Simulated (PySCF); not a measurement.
# Telling isomers of C5H14Si2 apart by NMR

- NMR shieldings at PBE0/pcSseg-1/GIAO
- geometry: GFN2-xTB
- program: PySCF 2.14.0 with density-fitted response routines
- single conformer, relativity neglected, rapidly exchanging positions averaged, gas phase

References, each an isolated molecule treated in the same way: ¹H (31.72 ppm), ¹³C (186.93 ppm) vs TMS. Where no couplings were computed, multiplicities follow the n + 1 count of equivalent neighbours, and m marks all less simple cases (inequivalent or close neighbours, rings, F or P nearby). Shifts are as computed. Against solution values, carbons near 30 ppm lie about +3 ppm off and those near 130 ppm about +5 ppm. Of 1309 compounds with measured shifts, 239 miss one by over three times the rms of a fit or turn the order of signals round; such compounds aren't used in these exercises.

(1) Tabulate the signals of `C=C(C)[Si](C)(C)[SiH3]`, `C=C([SiH3])[Si](C)(C)C`, `C[SiH2][C@@H]1C[SiH2][C@@H]1C`, `CCC/C([SiH3])=C\[SiH3]` and their relative energies.

(2) What is the quickest way to tell C=C(C)[Si](C)(C)[SiH3] from C=C([SiH3])[Si](C)(C)C?

(3) What is the quickest way to tell C=C([SiH3])[Si](C)(C)C from C[SiH2][C@@H]1C[SiH2][C@@H]1C?

(4) What is the quickest way to tell C=C(C)[Si](C)(C)[SiH3] from C[SiH2][C@@H]1C[SiH2][C@@H]1C?

Results:

(1) 
```tsv
SMILES	carbon types	δC	δH	E rel. (kcal/mol)
C=C(C)[Si](C)(C)[SiH3]	1×C 1×CH2 3×CH3	155.9, 132.7, 27.6, -1.5	6.05 (br s, 1H), 5.49 (br s, 1H), 3.29 (s, 3H), 1.98 (s, 3H), 0.28 (s, 6H)	6.3
C=C([SiH3])[Si](C)(C)C	1×C 1×CH2 3×CH3	155.7, 150.9, -0.8	6.76 (br s, 1H), 6.54 (br s, 1H), 4.24 (s, 3H), 0.15 (s, 9H)	0.0
C[SiH2][C@@H]1C[SiH2][C@@H]1C	2×CH 1×CH2 2×CH3	26.0, 24.6, 18.8, 10.3, -6.1	4.99 (m, 1H), 4.65 (m, 1H), 4.25 (m, 1H), 3.90 (m, 1H), 2.27 (m, 1H), 1.96 (m, 1H), 1.44 (m, 1H), 1.39 (m, 1H), 1.38 (d, 3H), 0.11 (m, 3H)	15.5
CCC/C([SiH3])=C\[SiH3]	1×C 1×CH 2×CH2 1×CH3	170.6, 142.7, 46.6, 24.7, 13.8	6.54 (q, 1H), 4.18 (d, 3H), 4.16 (s, 3H), 2.50 (t, 2H), 1.57 (m, 2H), 0.97 (t, 3H)	28.2
```

Energies are electronic energies at PBE0/pcSseg-1 on these geometries, without zero-point or thermal terms, each for the one conformer computed, which needn't be the lowest.

(2) Count the carbon signals: 4 against 3. The first has an allylic methyl carbon (CH3) at 27.6 ppm, the second a terminal =CH2 carbon at 150.9 ppm. Their most deshielded carbons lie at 155.9 and 155.7 ppm. In the proton spectra the most deshielded non-exchanging signals are 6.05 (br s, 1H) and 6.76 (br s, 1H).

(3) Count the carbon signals: 3 against 5. The first has a fully substituted alkene carbon (C) at 155.7 ppm, the second an sp3 CH bonded to Si at 26.0 ppm. In the proton spectra the most deshielded non-exchanging signals are 6.76 (br s, 1H) and 4.99 (m, 1H).

(4) Count the carbon signals: 4 against 5. The first has a fully substituted alkene carbon (C) at 155.9 ppm, the second an sp3 CH bonded to Si at 26.0 ppm. In the proton spectra the most deshielded non-exchanging signals are 6.05 (br s, 1H) and 4.99 (m, 1H).

Run times: 4 timed runs behind this (PBE0/pcSseg-1 NMR shielding; inputs of 21 atoms) needed 57 to 71 s of wall time each, on one thread of Arm Neoverse N1. The hosts were shared with other jobs.
